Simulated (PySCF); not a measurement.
PySCF input (M06-L/def2-TZVPD):

```python
from pyscf import gto, scf, dft

mol = gto.M(
    atom='''
    F    -0.22002645   -1.07656163    0.55314274
    O     0.12486585    1.04975779   -0.56703464
    H     1.05379305    1.18859440   -0.36058135
    H    -0.07248177    0.10239789   -0.08142613
    ''',
    basis='def2-tzvpd',
    charge=-1,
    spin=0,
    verbose=4,
)

mf = dft.RKS(mol, xc='m06l').density_fit(auxbasis='def2-universal-jkfit')
mf.grids.level = 4
mf.conv_tol = 1e-9
mf.max_cycle = 100
mf.max_memory = 1500
mf.kernel()
if not mf.converged:
    mf = mf.newton()
    mf.kernel(mf.make_rdm1())
mf.analyze()
```

End of the output:

```
Extra cycle  E= -176.356863408275  delta_E= 7.99e-12  |g|= 1.16e-05  |ddm|= 3.22e-05
converged SCF energy = -176.356863408275
**** SCF Summaries ****
Total Energy =                        -176.356863408274563
Nuclear Repulsion Energy =              29.602255722040351
One-electron Energy =                 -309.607533577416348
Two-electron Energy =                  103.648414447101430
Two-electron Coulomb Energy =          123.643494716170963
DFT Exchange-Correlation Energy =      -19.995080269069536
HOMO-LUMO gap [eV] =                     5.207639019498795
**** MO energy ****
MO #1   energy= -24.1189192663764  occ= 2
MO #2   energy= -18.7102171476566  occ= 2
MO #3   energy= -0.77047702683879  occ= 2
MO #4   energy= -0.710366086582354 occ= 2
MO #5   energy= -0.221301416158816 occ= 2
MO #6   energy= -0.122606679750355 occ= 2
MO #7   energy= -0.032827812518941 occ= 2
MO #8   energy= -0.0158926470252769 occ= 2
MO #9   energy= -0.00993663249802091 occ= 2
MO #10  energy= -0.00860928088512816 occ= 2
MO #11  energy= 0.182767924806315  occ= 0
MO #12  energy= 0.212639348762222  occ= 0
MO #13  energy= 0.225479225634098  occ= 0
MO #14  energy= 0.226971269333362  occ= 0
MO #15  energy= 0.262626681644016  occ= 0
MO #16  energy= 0.29620042369087   occ= 0
MO #17  energy= 0.314059760808317  occ= 0
MO #18  energy= 0.349272740199883  occ= 0
MO #19  energy= 0.388015145421394  occ= 0
MO #20  energy= 0.406838173853804  occ= 0
MO #21  energy= 0.423731615201062  occ= 0
MO #22  energy= 0.452208904874812  occ= 0
MO #23  energy= 0.489194485113112  occ= 0
MO #24  energy= 0.524154867605376  occ= 0
MO #25  energy= 0.559717541777982  occ= 0
MO #26  energy= 0.58699995691147   occ= 0
MO #27  energy= 0.631855058686771  occ= 0
MO #28  energy= 0.634321860597985  occ= 0
MO #29  energy= 0.643484206803079  occ= 0
MO #30  energy= 0.70552730404017   occ= 0
MO #31  energy= 0.7086771042308    occ= 0
MO #32  energy= 0.740557944478308  occ= 0
MO #33  energy= 0.745556223174681  occ= 0
MO #34  energy= 0.813254940474956  occ= 0
MO #35  energy= 0.844856699554957  occ= 0
MO #36  energy= 0.85695719682467   occ= 0
MO #37  energy= 0.898519313290957  occ= 0
MO #38  energy= 0.933778944099565  occ= 0
MO #39  energy= 0.941215721473729  occ= 0
MO #40  energy= 1.01597126282313   occ= 0
MO #41  energy= 1.02036677860911   occ= 0
MO #42  energy= 1.10651816129884   occ= 0
MO #43  energy= 1.15112261807383   occ= 0
MO #44  energy= 1.20591641045099   occ= 0
MO #45  energy= 1.32040333180931   occ= 0
MO #46  energy= 1.49428903834754   occ= 0
MO #47  energy= 1.79273519882905   occ= 0
MO #48  energy= 1.85160815184238   occ= 0
MO #49  energy= 1.88560512150705   occ= 0
MO #50  energy= 1.98324669019539   occ= 0
MO #51  energy= 2.12880150770487   occ= 0
MO #52  energy= 2.1844946868063    occ= 0
MO #53  energy= 2.40381505623728   occ= 0
MO #54  energy= 2.40920108246266   occ= 0
MO #55  energy= 2.58085553178718   occ= 0
MO #56  energy= 2.58479522817927   occ= 0
MO #57  energy= 2.58692091994193   occ= 0
MO #58  energy= 2.60816831141126   occ= 0
MO #59  energy= 2.71417067160203   occ= 0
MO #60  energy= 2.76469140898995   occ= 0
MO #61  energy= 2.86536557524106   occ= 0
MO #62  energy= 3.07945308176101   occ= 0
MO #63  energy= 3.12956166037698   occ= 0
MO #64  energy= 3.15361053622092   occ= 0
MO #65  energy= 3.38289101769296   occ= 0
MO #66  energy= 3.50136872122438   occ= 0
MO #67  energy= 3.75647827826233   occ= 0
MO #68  energy= 3.81240981389037   occ= 0
MO #69  energy= 3.93602602755809   occ= 0
MO #70  energy= 4.22519427536943   occ= 0
MO #71  energy= 4.31640403090031   occ= 0
MO #72  energy= 4.9766150575588    occ= 0
MO #73  energy= 5.48578514024427   occ= 0
MO #74  energy= 5.62134622511859   occ= 0
MO #75  energy= 5.73836372291466   occ= 0
MO #76  energy= 5.80631164573201   occ= 0
MO #77  energy= 5.82592265124512   occ= 0
MO #78  energy= 6.40298692842614   occ= 0
MO #79  energy= 6.64646845445803   occ= 0
MO #80  energy= 6.83149979718424   occ= 0
MO #81  energy= 6.88201124582828   occ= 0
MO #82  energy= 6.91682160289651   occ= 0
MO #83  energy= 7.26204228069771   occ= 0
MO #84  energy= 7.3784689771544    occ= 0
MO #85  energy= 7.37907453635448   occ= 0
MO #86  energy= 7.38706196150167   occ= 0
MO #87  energy= 7.38707364113284   occ= 0
MO #88  energy= 7.43124839807676   occ= 0
MO #89  energy= 7.44082008191225   occ= 0
MO #90  energy= 7.54525499155636   occ= 0
MO #91  energy= 8.0353557316913    occ= 0
MO #92  energy= 8.94619404863963   occ= 0
MO #93  energy= 8.95224583231649   occ= 0
MO #94  energy= 9.01471852807071   occ= 0
MO #95  energy= 9.02947103056111   occ= 0
MO #96  energy= 9.51279432449774   occ= 0
MO #97  energy= 44.2231766515401   occ= 0
MO #98  energy= 57.5762777855671   occ= 0
 ** Mulliken pop on meta-lowdin orthogonal AOs  **
 ** Mulliken pop  **
pop of  0 F 1s            1.99998
pop of  0 F 2s            1.95698
pop of  0 F 3s            0.00254
pop of  0 F 4s            0.00097
pop of  0 F 5s            0.00054
pop of  0 F 6s            0.00031
pop of  0 F 2px           1.97847
pop of  0 F 2py           1.87761
pop of  0 F 2pz           1.95072
pop of  0 F 3px           0.01500
pop of  0 F 3py           0.00827
pop of  0 F 3pz           0.01296
pop of  0 F 4px           0.00017
pop of  0 F 4py           0.00041
pop of  0 F 4pz           0.00020
pop of  0 F 5px           0.00034
pop of  0 F 5py           0.00045
pop of  0 F 5pz           0.00041
pop of  0 F 3dxy          0.00015
pop of  0 F 3dyz          0.00027
pop of  0 F 3dz^2         0.00012
pop of  0 F 3dxz          0.00004
pop of  0 F 3dx2-y2       0.00021
pop of  0 F 4dxy          0.00010
pop of  0 F 4dyz          0.00015
pop of  0 F 4dz^2         0.00011
pop of  0 F 4dxz          0.00004
pop of  0 F 4dx2-y2       0.00013
pop of  0 F 5dxy          0.00016
pop of  0 F 5dyz          0.00034
pop of  0 F 5dz^2         0.00017
pop of  0 F 5dxz          0.00006
pop of  0 F 5dx2-y2       0.00029
pop of  0 F 4f-3          0.00001
pop of  0 F 4f-2          0.00000
pop of  0 F 4f-1          0.00000
pop of  0 F 4f+0          0.00000
pop of  0 F 4f+1          0.00000
pop of  0 F 4f+2          0.00001
pop of  0 F 4f+3          0.00000
pop of  1 O 1s            1.99997
pop of  1 O 2s            1.70998
pop of  1 O 3s            0.00532
pop of  1 O 4s            0.00182
pop of  1 O 5s            0.00040
pop of  1 O 6s            0.00004
pop of  1 O 2px           1.46866
pop of  1 O 2py           1.71410
pop of  1 O 2pz           1.89647
pop of  1 O 3px           0.00407
pop of  1 O 3py           0.00760
pop of  1 O 3pz           0.01228
pop of  1 O 4px           0.00047
pop of  1 O 4py           0.00056
pop of  1 O 4pz           0.00028
pop of  1 O 5px           0.00024
pop of  1 O 5py           0.00056
pop of  1 O 5pz           0.00050
pop of  1 O 3dxy          0.00128
pop of  1 O 3dyz          0.00167
pop of  1 O 3dz^2         0.00175
pop of  1 O 3dxz          0.00216
pop of  1 O 3dx2-y2       0.00286
pop of  1 O 4dxy          0.00053
pop of  1 O 4dyz          0.00036
pop of  1 O 4dz^2         0.00037
pop of  1 O 4dxz          0.00060
pop of  1 O 4dx2-y2       0.00035
pop of  1 O 5dxy          0.00054
pop of  1 O 5dyz          0.00055
pop of  1 O 5dz^2         0.00040
pop of  1 O 5dxz          0.00031
pop of  1 O 5dx2-y2       0.00061
pop of  1 O 4f-3          0.00010
pop of  1 O 4f-2          0.00005
pop of  1 O 4f-1          0.00005
pop of  1 O 4f+0          0.00018
pop of  1 O 4f+1          0.00011
pop of  1 O 4f+2          0.00007
pop of  1 O 4f+3          0.00025
pop of  2 H 1s            0.68650
pop of  2 H 2s            0.00735
pop of  2 H 3s            0.00443
pop of  2 H 2px           0.00158
pop of  2 H 2py           0.00337
pop of  2 H 2pz           0.00572
pop of  2 H 3px           0.00073
pop of  2 H 3py           0.00106
pop of  2 H 3pz           0.00134
pop of  3 H 1s            0.61845
pop of  3 H 2s            0.00650
pop of  3 H 3s            0.00341
pop of  3 H 2px           0.00300
pop of  3 H 2py           0.00219
pop of  3 H 2pz           0.00343
pop of  3 H 3px           0.00152
pop of  3 H 3py           0.00124
pop of  3 H 3pz           0.00103
 ** Mulliken atomic charges  **
charge of    0F =     -0.80868
charge of    1O =     -0.83848
charge of    2H =      0.28793
charge of    3H =      0.35923

WARN: System has nonzero charge -1; the dipole moment is origin-dependent.
Location of origin: [0. 0. 0.]

Dipole moment(X, Y, Z, Debye):  1.51700,  1.54367, -0.42252
```

It need not be the lowest isomer of its formula.
